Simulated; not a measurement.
C3H9FSi2, SMILES C(/C(=C\F)[SiH3])[SiH3].

Coordinates come from a B3LYP-D3(BJ)/def2-SVP optimisation. The structure was generated by enumeration; whether it is a known compound was not checked. The values are those of a single conformer.

Two levels are set side by side: PBE/def2-SVPD and CAM-B3LYP/def2-SVPD. Energy differences of separate SCF runs at the same geometry; the states with an electron removed or added have multiplicity 2 and 2. Differences are taken from unrounded values.

| quantity | PBE |
|---|---|
| vertical ionisation energy (eV) | 8.93 |
| vertical singlet–triplet gap (eV) | 4.07 |

Question: These are the PBE values. What does CAM-B3LYP give? (The exact figures need the calculation; the answer reports its results.)

Answer: 
```tsv
quantity	CAM-B3LYP	PBE minus CAM-B3LYP
vertical ionisation energy (eV)	9.25	-0.32
vertical singlet–triplet gap (eV)	4.08	-0.01
```
